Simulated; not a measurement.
Breaking the Zn1–I3 bond in FIZn (SMILES [F][Zn][I]) (multiplicity 1 held, fragments rigid). Energies count from the point at 2.411 Å.
Geometry at that point (charge 0, multiplicity 1):
```tsv
atom	x (Å)	y (Å)	z (Å)
Zn	0.0000	0.0000	-1.2169
F	0.0000	0.0000	-2.9743
I	0.0000	0.0000	1.1939
```

Restricted levels (R-, RO-) in cc, def2 and unpolarised 6-31G sets keep to the state of the molecule at rest. U- levels take the lowest unrestricted solution at each point, which mixes spins at long bonds. Levels need not reach the same state.

Cores are frozen in the correlated methods. Filled d and f shells under p-block atoms count as core.

The values were computed with an electronic-structure code (Gaussian basis) for Hartree–Fock, density functionals and correlated methods.  In def2 rows elements past Kr take small-core potentials, without spin–orbit coupling.

Q: One of these levels gives 423.2 kJ/mol for the energy at R = 7.715 Å. Which one is it?
A. R-r2SCAN/def2-TZVPP
B. U-PBE/def2-TZVPP
C. R-CCSD(T)/def2-TZVPP
D. U-HF/def2-TZVPP

A: A, R-r2SCAN/def2-TZVPP. The others give 240.3 (U-HF/def2-TZVPP), 334.5 (U-PBE/def2-TZVPP), 221.3 (R-CCSD(T)/def2-TZVPP). At this distance the R-CCSD(T) curve has turned over and lies well below the U-CCSD(T) one: this is a failure of restricted coupled cluster for a broken bond, not the bond's true energy.

Doubts at one or more of the structures used: a spin-contaminated determinant (U-HF/def2-TZVPP, U-PBE/def2-TZVPP); a restricted determinant that unrestricted orbitals would lower (R-r2SCAN/def2-TZVPP, R-CCSD(T)/def2-TZVPP); other coupled-cluster roots lie near (R-CCSD(T)/def2-TZVPP); T1 above 0.05 (R-CCSD(T)/def2-TZVPP).

The program is a quantum-chemistry and plane-wave code.
